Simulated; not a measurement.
Species: the tantalum ion Ta4+. Configuration: [Xe] 4f14 5d1 (the NIST ground configuration).

Calculated with a radial shooting solver on a logarithmic mesh with Libxc functionals: scalar-relativistic Kohn-Sham, BLYP, spin-polarised, spherical densities, finite nucleus; open shells are filled with parallel spins first (spin-orbit coupling, left out, can overturn this in heavy ions); Fermi nuclear charge, rms radius 5.3507 fm.

Energy parts (hartree):
part                       energy
total                 -15600.2093
kinetic                17135.3830
electron-nucleus      -38414.9391
Hartree                 5994.1388
exchange-correlation    -314.7921

Orbitals (lengths in bohr, moments of r in powers of bohr; r(max) is where P^2 peaks):
orbital  occ.  eigenvalue (hartree)   r(max)      <r^2>
1s up       1             -2476.764  0.01168  0.0004788
1s down     1             -2476.764  0.01168  0.0004788
2s up       1             -426.8567  0.06686   0.007375
2s down     1             -426.8547  0.06686   0.007375
2p up       3             -374.3668  0.05476   0.006082
2p down     3             -374.3653  0.05476   0.006082
3s up       1             -98.97148   0.1887    0.04796
3s down     1             -98.97107   0.1887    0.04796
3p up       3             -83.35346   0.1865    0.04865
3p down     3             -83.35297   0.1865    0.04865
3d up       5             -65.10236   0.1519    0.04038
3d down     5             -65.10119   0.1519    0.04038
4s up       1             -21.40333   0.4288     0.2377
4s down     1             -21.40175   0.4288     0.2377
4p up       3             -16.27861   0.4495     0.2707
4p down     3             -16.27714   0.4495     0.2706
4d up       5              -9.71301   0.4613     0.3174
4d down     5              -9.71121   0.4614     0.3173
4f up       7              -2.45547   0.4410     0.5112
4f down     7              -2.45084   0.4409     0.5074
5s up       1              -4.22447   0.9866      1.338
5s down     1              -4.20537   0.9851      1.332
5p up       3              -2.96864    1.118      1.806
5p down     3              -2.94343    1.115      1.798
5d up       1              -1.52604    1.463      3.473
5d down     0              -1.49643    1.459      3.513
6s up       0              -1.37049    2.347      7.050
6s down     0              -1.35371    2.366      7.168
6p up       0              -1.06382    2.769      9.720

The highest occupied level is 5d up at -41.526 eV. The electron density at the nucleus is 1.395e+06 e/bohr^3 (large components only). The spin density at the nucleus is -5.212 e/bohr^3 (1s -0.024, 2s -0.352, 3s 0.074, 4s 0.363, 5s -5.273).

Timing: the run behind this needed 0.28 s on one thread (processor not recorded).
